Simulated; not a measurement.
Values are calculated unless marked as measured or tabulated.
Question: Level of theory: scalar-relativistic Kohn-Sham, PBE, spin-polarised, spherical densities, finite nucleus; open shells are filled with parallel spins first (spin-orbit coupling, left out, can overturn this in heavy ions); Fermi nuclear charge, rms radius of each element as measured or else 0.836 A^(1/3) + 0.57 fm (a radial shooting solver on a logarithmic mesh with Libxc functionals). Response by self-consistent Sternheimer equations with the Hartree and adiabatic LDA kernel, the relativistic mass of each level held fixed and spin-orbit coupling left out. For heavy and open-shell atoms this level of theory can miss by tens of per cent. Rank Tl+, Hs2+, Bk, Sb, Pm2+ (NIST ground configurations) by static dipole polarisability, largest first.

Answer: Bk 133.0, Sb 47.91, Tl+ 19.80, Hs2+ 17.74, Pm2+ 11.68 bohr^3.

Cost: 5 timed runs behind this needed 1.8 to 3.8 s of wall time each (median 2.9 s), on one thread (processor not recorded).
